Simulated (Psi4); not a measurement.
CHCl2, charge +1, singlet, geometry from GFN2-xTB (a state made from the parent by changing its charge). Base run: B3LYP/3-21G (Psi4).

Input for Psi4:
```
memory 2 GB

molecule mol {
1 1
  Cl   -1.434568   -0.160932    0.093734
  C    -0.003716    0.604369   -0.032752
  Cl    1.436495   -0.152516   -0.076748
  H    -0.010468    1.702395   -0.092255
}

set basis 3-21g
set reference rks

energy('b3lyp')
print_variables()
```

Each row names what was changed in the base input (with any setting that the change needs).

| change | ΔE vs base (mEh) | point group used | SCF cycles |
|---|---|---|---|
| base | 0.000 | c1 | 7 |
| molecule keys = symmetry c1, no_reorient, no_com | 0.000 | c1 | 7 |
| jitter_ang = 0.002 | -0.225 | c1 | 8 |
| molecule keys = symmetry c1 | 0.000 | c1 | 7 |
| molecule keys = no_reorient | 0.000 | c1 | 7 |
